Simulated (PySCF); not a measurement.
CH₆O₂SeSi.
Numbering: `[CH3:1][O:2][Si@@H:3]([OH:4])[SeH:5]` (hydrogens: H6, H7, H8 on C1; H9 on Si3; H10 on O4; H11 on Se5)

Computed by this run: PBE0-D3(BJ)/def2-SVP geometry optimisation, gas phase in PySCF; density fitting, grid level 1; the optimiser is geomeTRIC in internal coordinates, started from a GFN2-xTB structure with every atom displaced at random (about 0.01 Å).

Step 4: E = -78427.9375 eV
```
atom  x, y, z in Å  |  force x, y, z in eV/Å
C1     -1.5779   -1.0007   -0.7309   -0.122   0.097  -0.090
O2     -1.0031    0.2348   -0.4132   -0.035  -0.047   0.044
Si3     0.5534    0.7312   -0.6304    0.040   0.110  -0.030
O4      0.8223    2.0928    0.2577   -0.026   0.004  -0.008
Se5     1.8816   -1.0072    0.0408   -0.025  -0.048   0.026
H6     -1.0062   -1.8446   -0.3147    0.077  -0.110   0.052
H7     -1.6608   -1.1467   -1.8229    0.017  -0.001   0.017
H8     -2.5935   -1.0375   -0.3078    0.021   0.008   0.006
H9      0.8379    1.1310   -2.0300    0.013  -0.012   0.009
H10     0.6983    2.0128    1.2093    0.008  -0.007  -0.005
H11     3.0886   -0.1923   -0.1541    0.032   0.007  -0.023
```

Step 5: E = -78427.9406 eV
```
atom  x, y, z in Å  |  force x, y, z in eV/Å
C1     -1.5764   -1.0018   -0.7320   -0.105   0.100  -0.099
O2     -1.0006    0.2312   -0.4054   -0.067  -0.048   0.063
Si3     0.5547    0.7327   -0.6105    0.073   0.124  -0.031
O4      0.8047    2.1038    0.2689   -0.039   0.002  -0.037
Se5     1.8869   -0.9925    0.0846   -0.013  -0.040   0.011
H6     -1.0207   -1.8466   -0.2969    0.067  -0.110   0.049
H7     -1.6315   -1.1528   -1.8251    0.019  -0.003   0.015
H8     -2.6035   -1.0282   -0.3368    0.024   0.007   0.013
H9      0.8582    1.1219   -2.0094    0.011  -0.019   0.009
H10     0.6742    2.0313    1.2198    0.009  -0.010   0.012
H11     3.0944   -0.2253   -0.2533    0.022  -0.002  -0.007
```

**Question.** Estimate the geometry and energy of step 6. (The exact step hangs on the optimiser's Hessian estimate; all steps are aligned on step 5, rigid shifts and turns removed.)

**Answer.** E = -78427.9433 eV, largest force 0.094 eV/Å
```
atom  x, y, z in Å  |  force x, y, z in eV/Å
C1     -1.5732   -1.0025   -0.7343   -0.036   0.047  -0.054
O2     -0.9978    0.2264   -0.3905   -0.051  -0.027   0.062
Si3     0.5554    0.7376   -0.5929    0.063   0.066  -0.020
O4      0.7844    2.1203    0.2733   -0.037   0.001  -0.036
Se5     1.8902   -0.9784    0.1249   -0.001  -0.009  -0.007
H6     -1.0236   -1.8540   -0.2984    0.025  -0.044   0.016
H7     -1.6133   -1.1452   -1.8288    0.009  -0.003   0.005
H8     -2.6045   -1.0272   -0.3513    0.011   0.000   0.010
H9      0.8733    1.1105   -1.9928    0.005  -0.016   0.002
H10     0.6540    2.0548    1.2246    0.009  -0.006   0.018
H11     3.0955   -0.2685   -0.3300    0.003  -0.009   0.004
```

The energy changes by -0.0027 eV. The first-order estimate −F·Δx gives -0.0028 eV and the mean of the old and new forces, exact on a quadratic surface, -0.0022 eV. The step makes an angle of 85° with the force vector and moves no atom by more than 0.088 Å.

What follows is the cost of the whole optimisation. Hardware: Arm Neoverse N1, one thread, no GPU, shared host with 64 logical CPUs at a one-minute load of 60. Cost: 3.5 min of wall time, 0.51 GiB resident at most.
